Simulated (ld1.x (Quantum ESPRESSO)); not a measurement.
# Building the ultrasoft potential for thallium (BLYP, fully relativistic).

thallium, ultrasoft, made with ld1.x (Quantum ESPRESSO) 7.5 (BLYP, fully relativistic). Core [Kr] 4d10 4f14 5s2, reference 5p6 5d10 6s1 6p2. Waves: 6s (bound): rcut 1.45, rcutus 1.90 bohr; 6s channel at -0.35 Ry: rcut 1.45, rcutus 1.90 bohr; 5p (bound): rcut 1.35, rcutus 1.65 bohr; 6p (bound): rcut 1.35, rcutus 1.65 bohr; 5d (bound): rcut 1.20, rcutus 1.70 bohr; 5d channel at 0.15 Ry: rcut 1.20, rcutus 1.70 bohr. Local part: all-electron potential smoothed inside 1.75 bohr (lloc = -1). Core correction: a·sin(br)/r model core inside 1.10 bohr. Augmentation charge: PSQ, inside the norm-conserving radii.

Open shells are filled in proportion to 2j + 1 (rel_dist='average').

Task: Is a potential produced?

Result: No. ld1.x (Quantum ESPRESSO) 7.5 stopped with "chargeps: negative rho": the pseudo-density turned negative during the self-consistent test, most likely because a state had been found with a wrong node count and its wave set to zero before. Before that it printed "Warning: n=1, l=0 expected 0 nodes, found 1".

Cost: a run of the calculation behind this lasted 0.63 s of wall time on one thread (processor not recorded).
